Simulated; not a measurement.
Reaction (formal exchange of groups at the Si–O bond): `C[O][Ga]([SH])[O][SiH3]` + `CC(O)(S)S` → `OC([SiH3])(S)S` + `C[O][Ga]([SH])[O]C`

Gas-phase electronic energies from the program, PBE0-D4/def2-TZVP geometries. CCSD(T)/CBS adds triple-zeta CCSD(T) − MP2 to the extrapolated MP2 energy (def2 sets, frozen cores). Functionals use def2-TZVPP. For Ga outer-core shells are correlated without core-valence functions, which leaves a few kJ/mol of doubt a bond. Scalar relativity is left out up to krypton. One conformer a species, not always the lowest.

`C[O][Ga]([SH])[O][SiH3]`:

Z-matrix (Å, degrees):
```
C
O 1 1.409
H 1 1.096 2 111.4
H 1 1.097 2 113.1 3 121.9
H 1 1.094 2 108.4 3 -118.8
Ga 2 1.773 1 123.3 3 -84.6
O 6 1.771 2 120.6 1 -1.9
S 6 2.172 2 120.1 1 178.8
Si 7 1.630 6 143.1 2 6.4
H 8 1.345 6 91.7 2 -0.4
H 9 1.490 7 111.1 6 50.5
H 9 1.490 7 110.9 6 -69.6
H 9 1.485 7 108.9 6 170.5
```

`CC(O)(S)S`:

```xyz
11

C     0.882    0.033   -1.031
C    -0.251   -0.018   -0.030
O    -1.428   -0.151   -0.759
S    -0.181    1.530    0.952
S    -0.149   -1.498    1.063
H     0.783    0.924   -1.655
H     0.827   -0.851   -1.667
H     1.846    0.051   -0.525
H    -2.177   -0.085   -0.157
H    -0.978    1.103    1.944
H     0.825   -1.039    1.865
```

`OC([SiH3])(S)S`:

Z-matrix (Å, degrees):
```
C
Si 1 1.924
S 1 1.821 2 106.3
O 1 1.415 2 109.8 3 -120.7
S 1 1.802 2 106.7 3 122.5
H 2 1.483 1 111.2 3 -65.9
H 2 1.481 1 107.6 3 172.4
H 2 1.486 1 106.3 3 54.2
H 3 1.345 1 97.0 2 166.8
H 4 0.964 1 107.0 2 82.1
H 5 1.346 1 95.8 2 173.4
```

`C[O][Ga]([SH])[O]C`:

Cartesian coordinates in Å:
```
C 2.219 0.241 1.016
O 1.050 -0.301 0.453
Ga -0.305 0.692 -0.118
S -0.267 2.875 -0.044
O -1.711 -0.161 -0.769
C -1.767 -1.569 -0.842
H 2.249 0.046 2.093
H 2.313 1.325 0.868
H 3.094 -0.233 0.559
H -1.485 2.950 -0.608
H -1.870 -1.879 -1.888
H -2.643 -1.927 -0.292
H -0.879 -2.058 -0.428
```

```csv
level,ΔE (eV)
ωB97M-V,2.05
HF/CBS(def2),2.30
```

**Question.** What does CCSD(T)/CBS give? (An estimate is asked.)

**Answer.** The calculation gave: +2.09 eV. The listed levels differ from it by -0.04, 0.21 eV.

Largest T1 diagnostic among the species: 0.014.

From PBE to PBE0 (25 % exact exchange), in def2-TZVPP and without D4, ΔE moves by +0.13 eV. In def2-TZVPP, CCSD(T) changes the Hartree–Fock value by −0.20 eV (the triples alone add −0.03 eV) and MP2 changes it by −0.14 eV.

CCSD(T)/CBS has its own doubt, a few kJ/mol and more with outer-core shells, so smaller differences from it don't rank the levels.

Wall-clock times of runs on species here (11 to 13 atoms): PBE0-D4/def2-TZVPP single point (4 runs), 2.7 to 3.8 s each on 2 to 4 threads, plus one NVIDIA H100 GPU for 2 of the runs; B97M-V/def2-TZVPP single point, 6 s on 4 threads; wB97M-V/def2-TZVPP single point (4 runs), 3.4 to 10 s each on 2 to 4 threads, plus one NVIDIA H100 GPU for 2 of the runs; CCSD(T)/def2-TZVPP single point (4 runs), 6 s to 2.2 min each on 2 to 4 threads, plus one NVIDIA H100 GPU for 2 of the runs; PBE0-D4/def2-TZVP relaxation (4 runs), 30 s to 2.3 min each on 2 to 4 threads, plus one NVIDIA H100 GPU for 2 of the runs; PBE0-D4/def2-TZVP vibrational analysis, 2.3 min on 4 threads. They ran on various AMD EPYC, Arm Neoverse and Intel Xeon processors. The hosts and some GPUs were shared, so the times are rough. The program was a development build.
